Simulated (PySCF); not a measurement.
Species: C2H7GeP.
SMILES with atom numbers: `[CH2:1]=[CH:2][GeH2:3][PH2:4]` (hydrogens: H5, H6 on C1; H7 on C2; H8, H9 on Ge3; H10, H11 on P4)

Method used: PBE0-D3(BJ)/def2-SVP geometry optimisation, gas phase in PySCF 2.14.0.

Problem. Give the optimised bond lengths and angles.

Solution. 
```
          bond  length (Å)
         C1=C2       1.336
        C2–Ge3       1.939
        Ge3–P4       2.332
         C1–H5       1.096
         C1–H6       1.096
         C2–H7       1.097
Ge3–H8, Ge3–H9       1.541
P4–H10, P4–H11       1.430
```

Bonds in one row agree within 0.01 Å and their mean is given. A selection of angles:
```
     angle  degrees
  C2–C1–H5    122.0
  C2–C1–H6    121.9
  H5–C1–H6    116.1
 C1–C2–Ge3    123.1
  C1–C2–H7    119.0
 Ge3–C2–H7    117.8
 C2–Ge3–P4    112.5
 C2–Ge3–H8    108.5
 C2–Ge3–H9    111.0
 P4–Ge3–H8    108.2
 H8–Ge3–H9    109.7
Ge3–P4–H10     93.3
H10–P4–H11     93.1
```

Dihedral angles: C1–C2–Ge3–P4 -114° (anticlinal). The mirror-image conformer, all signs reversed, is as good.

Ge3 (germanium bonded to C, P and 2 H) is tetrahedral (angles from 106.9° to 112.5°). P4 (three-coordinate phosphorus) is pyramidal (angles 93.3°, 93.2° and 93.1°, sum 279.6°, 0.88 Å off the plane of its three neighbours).

Point group: C1 (no symmetry element, even within 0.4 Å). PBE0-D3(BJ)/def2-SVP frequencies: not computed here. The numbers are those of one conformer (C1–C2–Ge3–P4 -114°, C2–Ge3–P4–H 41° and -52°).

Time and hardware: the PBE0-D3(BJ)/def2-SVP geometry optimisation behind this (11 atoms in its input) took 44 s of wall time on one thread of AMD EPYC 7B13, with a peak memory of 0.48 GiB. The host was shared with other jobs.
